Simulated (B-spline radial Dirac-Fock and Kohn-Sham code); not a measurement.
A summary of the ionisation energies of mendelevium (Z = 101) against charge, from relaxed Dirac-Fock hole states (ΔSCF) with Breit and QED corrections and a finite nucleus and from the NIST table. The largest relative steps of the computed values, from charge +5 on, come at Md²³⁺ (78 electrons left, 486.0 to 665.7 eV); Md⁷³⁺ (28 electrons left, 6032.5 to 9551.7 eV); Md⁹¹⁺ (10 electrons left, 15436.3 to 33107.6 eV); Md⁹⁹⁺ (2 electrons left, 41535.9 to 162063.4 eV). The median of |NIST − computed| / NIST over the 99 ions is 1.81 %.

```
charge  computed (eV)  NIST (eV)
     0           5.40       6.58
     7          118.5      115.1
    16          310.2        334
    23          665.7        659
    30          908.3        920
    37         1365.6       1430
    44         2235.2       2110
    51         2814.4       2760
    58         3798.2       3762
    65         4888.5       4720
    72         6032.5       6030
    79        10745.2      10930
    86        13257.2      12680
    93        34162.4      32000
   100       164762.0     164764
```
